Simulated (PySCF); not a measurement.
C2H9BO, neutral, multiplicity 1. Atoms are numbered in the order given.

```xyz
13

B      0.9970    -0.4817     0.2754
H      1.0178    -1.4514    -0.4827
H      2.0906     0.0652     0.4228
C      0.1253    -0.6446     1.6161
H     -0.0057     0.2994     2.1938
H      0.6748    -1.3327     2.2952
H     -0.8806    -1.0982     1.4769
C     -1.0823     0.3550    -1.1972
O      0.2327     0.6737    -0.7022
H     -1.8012     0.1973    -0.3683
H     -0.9715    -0.5854    -1.7655
H     -1.4278     1.1649    -1.8688
H      0.1992     1.4975    -0.1763
```

The structure is a stationary point at PBE-D3(BJ)/def2-SVP. The structure was generated by enumeration; whether it is a known compound was not checked.

Level of theory: PySCF with CAM-B3LYP/def2-TZVP.

Atomic charges (e):

| atom | Löwdin | IAO | meta-Löwdin |
|---|---|---|---|
| B1 | -0.71 | -0.08 | -0.12 |
| H2 | 0.05 | -0.04 | -0.04 |
| H3 | 0.05 | -0.04 | -0.04 |
| C4 | (withheld) | -0.55 | -0.44 |
| H5 | (withheld) | 0.11 | 0.08 |
| H6 | (withheld) | 0.15 | 0.12 |
| H7 | (withheld) | 0.11 | 0.09 |
| C8 | -0.30 | -0.20 | -0.11 |
| O9 | (withheld) | -0.33 | -0.31 |
| H10 | 0.12 | 0.15 | 0.12 |
| H11 | 0.13 | 0.18 | 0.15 |
| H12 | 0.12 | 0.15 | 0.12 |
| H13 | (withheld) | 0.38 | 0.37 |

### Question
Complete the blanks. (The exact figures need the calculation; the answer reports its results.)

### Answer

- C4, Löwdin: -0.34
- H5, Löwdin: 0.12
- H6, Löwdin: 0.15
- H7, Löwdin: 0.12
- O9, Löwdin: 0.27
- H13, Löwdin: 0.23

Computed Mayer and Wiberg (Löwdin basis) orders of the bonds:
| bond | Mayer | Wiberg |
|---|---|---|
| B1–H2 | 1.00 | 0.90 |
| B1–H3 | 1.01 | 0.90 |
| B1–C4 | 0.99 | 1.34 |
| C4–H5 | 0.96 | 0.89 |
| C4–H6 | 0.96 | 0.86 |
| C4–H7 | 0.97 | 0.89 |
| B1–O9 | 0.47 | 0.94 |
| C8–O9 | 0.89 | 1.39 |
| C8–H10 | 0.96 | 0.93 |
| C8–H11 | 0.97 | 0.92 |
| C8–H12 | 0.97 | 0.94 |
| O9–H13 | 0.87 | 0.92 |
